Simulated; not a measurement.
`COC([SiH3])=S` + `[CH3][AlH][OH]` → `[CH3][AlH][O][SiH3]` + `COC=S` at 700 K and 1 bar (ligand exchange at the Si–C bond).

Program: an electronic-structure code. Geometries: PBE0-D4/def2-TZVP. ΔE: electronic, gas phase. CCSD(T)/CBS is the MP2 limit (def2-TZVPP, def2-QZVPP) plus CCSD(T) − MP2 in def2-TZVPP, frozen cores. One conformer a species, not always the lowest.

```json
{"species": "`COC([SiH3])=S`", "CCSD(T)/CBS energy (Eh)": "-841.69602", "H − E (kJ/mol)": "275.8", "S (J/(mol·K))": "479.0"}
{"species": "`[CH3][AlH][OH]`", "CCSD(T)/CBS energy (Eh)": "-358.31021", "H − E (kJ/mol)": "207.1", "S (J/(mol·K))": "395.2"}
{"species": "`[CH3][AlH][O][SiH3]`", "CCSD(T)/CBS energy (Eh)": "-648.63113", "H − E (kJ/mol)": "272.8", "S (J/(mol·K))": "520.4"}
{"species": "`COC=S`", "CCSD(T)/CBS energy (Eh)": "-551.42124", "H − E (kJ/mol)": "209.7", "S (J/(mol·K))": "384.9"}
```

H − E and S are ideal-gas, rigid-rotor, harmonic terms from PBE0-D4/def2-TZVP, for one conformer and one mirror image of each species. 1 Eh = 2625.50 kJ/mol, R = 8.31446 J/(mol·K).

Q: By hand: ΔE, ΔH, ΔS and ΔG.

A: ΔE = (-648.63113) + (-551.42124) − (-841.69602) − (-358.31021) = -0.04614 Eh = -121.1 kJ/mol. Δ(H − E) = 272.8 + 209.7 − 275.8 − 207.1 = -0.4, so ΔH = -121.5 kJ/mol. ΔS = 520.4 + 384.9 − 479.0 − 395.2 = 31.1 J/(mol·K). ΔG = -121.5 − 700 × (31.1)/1000 = -143.3 kJ/mol.

Q: By hand: the equilibrium constant, and the temperature at which ΔG would vanish if ΔH and ΔS stayed fixed.

A: log₁₀ K = −ΔG/(RT ln 10) = 10.7. ΔH and −TΔS have one sign here, so there is no such temperature.

ΔH outweighs TΔS. A doubt of 5 kJ/mol in ΔE shifts log₁₀ K by 0.4 here. Other conformers and mirror images would add mixing entropy, several J/(mol·K) or more a flexible species. Modes under 60 cm⁻¹, often nearly free rotors, make the harmonic entropy too high. These are equilibria of isolated gas molecules and say nothing of rates. Largest T1 diagnostic: 0.017 (customary marks: 0.02 for closed shells, 0.045 for open ones).

Wall-clock times of runs on species here (8 to 11 atoms): PBE0-D4/def2-TZVPP single point (4 runs), 2.1 to 6 s each; MP2/def2-QZVPP single point (4 runs), 14 to 31 s each; PBE0-D4/def2-TZVP relaxation (4 runs), 19 to 42 s each; CCSD(T)/def2-TZVPP single point (4 runs), 34 s to 2.5 min each; PBE0-D4/def2-TZVP vibrational analysis (4 runs), 75 s to 3.6 min each. They ran on 2 to 4 threads of Intel Xeon Platinum 8488C (where recorded). Some hosts were shared with other jobs. The program was a development build.
